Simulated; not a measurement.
Program: an electronic-structure code.

Input file:

```yaml
crystal:
  periodic: [false, false, false]
  atoms:
    - { symbol: Al, position_ang: [-0.528675, 0.324712, -0.567424] }
    - { symbol: "N", position_ang: [1.270973, 0.136143, -0.331774] }
    - { symbol: F, position_ang: [-1.248867, -0.36634, -1.892338] }
    - { symbol: F, position_ang: [-1.243579, 1.682436, 0.084899] }
    - { symbol: H, position_ang: [0.168237, -0.937072, 1.112649] }
    - { symbol: O, position_ang: [-0.810415, -0.919097, 0.950909] }
    - { symbol: H, position_ang: [1.812541, -0.377883, -1.019925] }
    - { symbol: H, position_ang: [1.817516, 0.943388, -0.047486] }
    - { symbol: H, position_ang: [-1.237729, -0.486188, 1.710587] }
basis:
  gaussian: { orbitals: "6-31G*" }
hamiltonian:
  xc: b3lyp
  dispersion: d4
neb:
  order_check: false
  images: 7
  f_tol: 0.03
  max_iterations: 8
  final_atoms:
    - { symbol: Al, position_ang: [-0.528675, 0.324712, -0.567424] }
    - { symbol: "N", position_ang: [1.270973, 0.136143, -0.331774] }
    - { symbol: F, position_ang: [-1.248867, -0.36634, -1.892338] }
    - { symbol: F, position_ang: [-1.243579, 1.682436, 0.084899] }
    - { symbol: H, position_ang: [0.168237, -0.937072, 1.112649] }
    - { symbol: O, position_ang: [-0.810415, -0.919097, 0.950909] }
    - { symbol: H, position_ang: [1.812541, -0.377883, -1.019925] }
    - { symbol: H, position_ang: [1.817516, 0.943388, -0.047486] }
    - { symbol: H, position_ang: [-1.237729, -0.486188, 1.710587] }
  initial_path: idpp
```

Command:

```bash
$ dft run input.yaml --threads 2 --pin off --max-ram 3072MiB --backend cpu --events-out ev --progress --plain --runs-dir out
```

Task: Does this input run?

Result: The input was rejected before any iteration.

```
Error: invalid value for `neb.final_atoms`: is identical to crystal.atoms — the two endpoints must differ for a path to exist
```

Timing: the B3LYP-D4/6-31G* path search behind this (9 atoms in its input) lasted 0.03 s of wall time on 2 threads of Intel Xeon Platinum 8488C (Sapphire Rapids). The host was shared, and the program was a development build.
